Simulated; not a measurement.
Input:
A basis named .json is the Basis Set Exchange file of that set.

Input:
```yaml
crystal:
  periodic: [false, false, false]
  atoms:
    - {symbol: Hg, position_ang: [-0.01061755, -0.20315876, -0.26076736]}
    - {symbol: Br, position_ang: [-0.25589637, 2.37141681, -1.35770337]}
    - {symbol: Br, position_ang: [0.28016507, -1.90705393, 1.95374305]}
basis:
  gaussian:
    orbitals: def2-TZVPP
    fitting: {mean_field: def2-universal-jkfit, correlation: def2-TZVPP-RIFIT.json}
total_charge: -1
magnetization: {spin_polarized: true, initial_magnetization: 1}
correlation: {method: mp2, electrons: outside_noble_gas}
```

Problem. Predict the final energy.

Solution. -5298.25077 Eh (RI-MP2/def2-TZVPP). The basis has 155 functions.

The spin state was set by rule; other spins were not relaxed.
